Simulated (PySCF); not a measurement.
# Correlation energy of Cm⁸⁰⁺ (curium, charge +80)

Starting occupation: [Ne] 3s2 3p4, 3p1/2 with m_j = -1/2, +1/2, 3p3/2 with m_j = +1/2, +3/2. Calculation: PySCF 2.14, in an uncontracted even-tempered set (17 s from 33 bohr⁻², ratio 2.4; 15 p from 43 bohr⁻², ratio 2.4; 4 d from 150 bohr⁻², ratio 2.6; 4 f from 220 bohr⁻², ratio 2.6); X2C-1e with screened-nucleus spin-orbit coupling, Gaussian nucleus. Frozen: 1s2; 14 electrons correlated; the 50 highest virtual spinors left out.

MP2 pair energies summed by pair of shells (mhartree):

| pair | energy | share (%) |
| --- | --- | --- |
| 2p3/2-2p3/2 | -93.98 | 14.3 |
| 2p1/2-2p3/2 | -92.76 | 14.1 |
| 3p1/2-3p3/2 | -48.07 | 7.3 |
| 2p3/2-3p1/2 | -46.87 | 7.1 |
| 3p3/2-3s1/2 | -45.45 | 6.9 |
| 2p3/2-2s1/2 | -44.79 | 6.8 |
| 3p1/2-3s1/2 | -35.39 | 5.4 |
| 2p3/2-3p3/2 | -33.95 | 5.2 |
| 2p3/2-3s1/2 | -32.99 | 5.0 |
| 3p1/2-3p1/2 | -28.49 | 4.3 |
| 2p1/2-2s1/2 | -25.12 | 3.8 |
| 2p1/2-2p1/2 | -23.50 | 3.6 |
| 2p1/2-3p1/2 | -15.11 | 2.3 |
| 2s1/2-2s1/2 | -13.85 | 2.1 |
| 2p1/2-3p3/2 | -13.76 | 2.1 |
| 2s1/2-3p1/2 | -12.12 | 1.8 |
| 2p1/2-3s1/2 | -12.07 | 1.8 |
| 3s1/2-3s1/2 | -12.02 | 1.8 |
| 3p3/2-3p3/2 | -10.64 | 1.6 |
| 2s1/2-3s1/2 | -9.44 | 1.4 |
| 2s1/2-3p3/2 | -8.11 | 1.2 |

Total MP2 correlation energy: -658.47 mhartree.

At this charge the one-electron X2C treatment keeps the bare 1/r₁₂, with no two-electron picture change or Breit term. The effect here is smaller than on the frozen 1s shell.

Timing: the PySCF run behind this needed 0.54 s of wall time on one thread of Intel Xeon 6975P-C. The host was shared with other jobs, which can slow a run. Work shared with other runs, such as the integrals, isn't counted.
